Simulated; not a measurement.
Gas-phase electronic energies from the program, PBE0-D4/def2-TZVP geometries. CCSD(T)/CBS is the MP2 limit (def2-TZVPP, def2-QZVPP) plus CCSD(T) − MP2 in def2-TZVPP, frozen cores. Functionals use def2-TZVPP. B3LYP here is the variant with VWN-RPA as its local correlation; programs differ in this. Each species was taken in one conformer, which may not be the lowest.

Consider the formal exchange of groups at a B–Al bond: `CO[B]([AlH2])[SiH3]` + `C=C(N)Cl` → `COB([SiH3])Cl` + `C=[C](N)[AlH2]`.

```json
{"level": "PBE-D4", "ΔE (kcal/mol)": "-43.0", "difference from CCSD(T)/CBS": "4.2"}
{"level": "r2SCAN-D4", "ΔE (kcal/mol)": "-46.3", "difference from CCSD(T)/CBS": "0.9"}
{"level": "PBE0-D4", "ΔE (kcal/mol)": "-44.7", "difference from CCSD(T)/CBS": "2.5"}
{"level": "B3LYP-D4", "ΔE (kcal/mol)": "-46.4", "difference from CCSD(T)/CBS": "0.8"}
{"level": "ωB97X-V", "ΔE (kcal/mol)": "-46.2", "difference from CCSD(T)/CBS": "1.0"}
{"level": "ωB97M-V", "ΔE (kcal/mol)": "-47.6", "difference from CCSD(T)/CBS": "-0.4"}
{"level": "B2PLYP", "ΔE (kcal/mol)": "-47.7", "difference from CCSD(T)/CBS": "-0.5"}
{"level": "PBE", "ΔE (kcal/mol)": "-42.9", "difference from CCSD(T)/CBS": "4.3"}
{"level": "r2SCAN", "ΔE (kcal/mol)": "-46.3", "difference from CCSD(T)/CBS": "0.9"}
{"level": "PBE0", "ΔE (kcal/mol)": "-44.6", "difference from CCSD(T)/CBS": "2.6"}
{"level": "B3LYP", "ΔE (kcal/mol)": "-46.2", "difference from CCSD(T)/CBS": "1.0"}
{"level": "HF/def2-TZVPP", "ΔE (kcal/mol)": "-49.7", "difference from CCSD(T)/CBS": "-2.5"}
{"level": "MP2/def2-TZVPP", "ΔE (kcal/mol)": "-49.5", "difference from CCSD(T)/CBS": "-2.3"}
{"level": "SCS-MP2/def2-TZVPP", "ΔE (kcal/mol)": "-48.4", "difference from CCSD(T)/CBS": "-1.2"}
{"level": "CCSD/def2-TZVPP", "ΔE (kcal/mol)": "-47.2", "difference from CCSD(T)/CBS": "0.0"}
{"level": "CCSD(T)/def2-TZVPP", "ΔE (kcal/mol)": "-46.9", "difference from CCSD(T)/CBS": "0.3"}
{"level": "HF/def2-QZVPP", "ΔE (kcal/mol)": "-49.7", "difference from CCSD(T)/CBS": "-2.5"}
{"level": "MP2/def2-QZVPP", "ΔE (kcal/mol)": "-49.6", "difference from CCSD(T)/CBS": "-2.4"}
{"level": "SCS-MP2/def2-QZVPP", "ΔE (kcal/mol)": "-48.6", "difference from CCSD(T)/CBS": "-1.4"}
{"level": "HF/CBS(def2)", "ΔE (kcal/mol)": "-49.7", "difference from CCSD(T)/CBS": "-2.5"}
{"level": "MP2/CBS(def2)", "ΔE (kcal/mol)": "-49.7", "difference from CCSD(T)/CBS": "-2.5"}
{"level": "CCSD/CBS(def2)", "ΔE (kcal/mol)": "-47.5", "difference from CCSD(T)/CBS": "-0.3"}
{"level": "CCSD(T)/CBS", "ΔE (kcal/mol)": "-47.2", "difference from CCSD(T)/CBS": "0"}
```

Largest T1 diagnostic among the species: 0.015.

From PBE to PBE0 (25 % exact exchange), in def2-TZVPP and without D4, ΔE moves by −1.7 kcal/mol.

CCSD(T)/CBS has its own doubt, a few kJ/mol and more with outer-core shells, so smaller differences from it don't rank the levels.

Wall times of runs on species here (8 to 13 atoms): PBE-D4/def2-TZVPP single point (4 runs), 2.5 to 3.3 s each on 2 to 4 threads; r2SCAN-D4/def2-TZVPP single point (4 runs), 4.7 to 6.5 s each on 2 to 4 threads; wB97X-V/def2-TZVPP single point (4 runs), 7.5 to 13 s each on 2 to 4 threads; wB97M-V/def2-TZVPP single point (4 runs), 11 to 13 s each on 2 to 4 threads; PBE0-D4/def2-TZVP relaxation (4 runs), 21 to 41 s each on 2 to 4 threads; PBE0-D4/def2-TZVP vibrational analysis (2 runs), 98 s to 2.6 min each on 2 threads. They ran on Arm Neoverse V1 or Arm Neoverse V2. The hosts were shared, and the program was a development build.
